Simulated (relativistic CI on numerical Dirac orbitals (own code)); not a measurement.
Inner-shell lines of Mo XXVIII

Method of calculation: Dirac-Coulomb-Breit CI, KLI orbitals optimised for each configuration, model QED (radiative potential, 1s self-energy scaled to tabulated hydrogen-like ionisation energies), valence Slater integrals scaled by 0.85 (own radial code, finite nucleus).

Configurations in the expansion (outside the closed core 1s2 2p6): 2s2.3s2.3p3, 2s.3s2.3p4, 2s.3s2.3p3.4p, 2s.3s.3p4.4p, 2s2.3s.3p4, 2s.3s.3p5. Levels of other configurations are missing.

The table holds the strongest lines. The upper levels have an inner-shell vacancy. Auger decay, open to those above the ionisation limit, is not computed, and radiative decays to configurations outside the model are missing too. Absolute energies can be off by a few tenths of a per cent, and at this charge the scaling can make term splittings too narrow, so close lines can change order. LS names give the leading component, which can be well under half, for lower levels too. Brackets number the levels in order of energy.

| λ (Å) | Upper | Lower | A (s⁻¹) | gA (s⁻¹) |
| --- | --- | --- | --- | --- |
| 4.62415 | 2s.3s2.3p4 2D_5/2 [19] | 2s2.3s2.3p3 2P°_3/2 [5] | 2.16e+13 | 1.30e+14 |
| 4.62228 | 2s.3s2.3p4 2P_3/2 [15] | 2s2.3s2.3p3 2D°_5/2 [3] | 2.99e+13 | 1.20e+14 |
| 4.60801 | 2s.3s.3p5 2P°_3/2 [25] | 2s2.3s.3p4 2D_5/2 [10] | 3.39e+13 | 1.36e+14 |
| 4.59162 | 2s.3s.3p5 2P°_3/2 [27] | 2s2.3s.3p4 2P_3/2 [12] | 3.08e+13 | 1.23e+14 |
| 4.58605 | 2s.3s2.3p4 4P_5/2 [14] | 2s2.3s2.3p3 4S°_3/2 [1] | 1.66e+13 | 9.95e+13 |
| 4.57997 | 2s.3s2.3p4 2P_3/2 [15] | 2s2.3s2.3p3 4S°_3/2 [1] | 5.20e+13 | 2.08e+14 |
| 4.57907 | 2s.3s2.3p4 4P_3/2 [17] | 2s2.3s2.3p3 2D°_3/2 [2] | 3.07e+13 | 1.23e+14 |
| 4.57903 | 2s.3s.3p5 4P°_1/2 [26] | 2s2.3s.3p4 2D_3/2 [9] | 6.43e+13 | 1.29e+14 |
| 4.57854 | 2s.3s2.3p4 2D_5/2 [19] | 2s2.3s2.3p3 2D°_5/2 [3] | 3.50e+13 | 2.10e+14 |
| 4.5779 | 2s.3s.3p5 4P°_5/2 [22] | 2s2.3s.3p4 4P_5/2 [6] | 3.85e+13 | 2.31e+14 |
| 4.57689 | 2s.3s.3p5 2P°_1/2 [24] | 2s2.3s.3p4 4P_3/2 [8] | 5.45e+13 | 1.09e+14 |
| 4.57628 | 2s.3s2.3p4 2S_1/2 [21] | 2s2.3s2.3p3 2P°_3/2 [5] | 6.65e+13 | 1.33e+14 |
| 4.5761 | 2s.3s2.3p4 2D_3/2 [20] | 2s2.3s2.3p3 2D°_5/2 [3] | 4.03e+13 | 1.61e+14 |
| 4.57402 | 2s.3s2.3p4 2P_1/2 [18] | 2s2.3s2.3p3 2D°_3/2 [2] | 4.65e+13 | 9.30e+13 |
| 4.56798 | 2s.3s.3p5 2P°_3/2 [27] | 2s2.3s.3p4 2D_5/2 [10] | 3.53e+13 | 1.41e+14 |
| 4.56743 | 2s.3s.3p5 4P°_3/2 [23] | 2s2.3s.3p4 4P_5/2 [6] | 3.40e+13 | 1.36e+14 |
| 3.64826 | 2s.3s.3p4.4p 4D°_5/2 [89] | 2s2.3s.3p4 4P_5/2 [6] | 1.61e+13 | 9.67e+13 |
| 3.64215 | 2s.3s2.3p3.4p 4P_5/2 [36] | 2s2.3s2.3p3 4S°_3/2 [1] | 1.65e+13 | 9.89e+13 |
| 3.6405 | 2s.3s2.3p3.4p 2D_5/2 [76] | 2s2.3s2.3p3 2P°_3/2 [5] | 1.51e+13 | 9.06e+13 |
| 3.64048 | 2s.3s2.3p3.4p 2F_7/2 [60] | 2s2.3s2.3p3 2D°_5/2 [3] | 1.23e+13 | 9.83e+13 |

The calculation behind this took 0.4 s of wall time on one thread (processor not recorded).
